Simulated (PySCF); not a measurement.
Level of theory: PBE-D3(BJ)/def2-TZVP // BP86-D3(BJ)/def2-SVP run with PySCF 2.14.0. Isolated molecules, 0 K electronic values unless said otherwise. One relaxed conformer stands for a flexible species; it need not be the lowest. 

Reference species: [Mo(CH3)6] (neutral, multiplicity 1).

| Property | Result |
|---|---|
| coordination number | 6 |
| LUMO | -3.04 eV |
| HOMO–LUMO gap | 2.81 eV |
| HOMO | -5.85 eV |

Changed species: [Mo(OH)5(CH3)] (1 of 6 OH replaced by CH3; the reference has 6 of 6 OH replaced by CH3).

Question: Give the shifts of the coordination number, LUMO, HOMO–LUMO gap and HOMO.

Answer: the coordination number hardly moves; the LUMO drops by 0.68 eV, to -3.72 eV; the HOMO–LUMO gap rises by 0.08 eV, to 2.89 eV; the HOMO drops by 0.75 eV, to -6.60 eV.
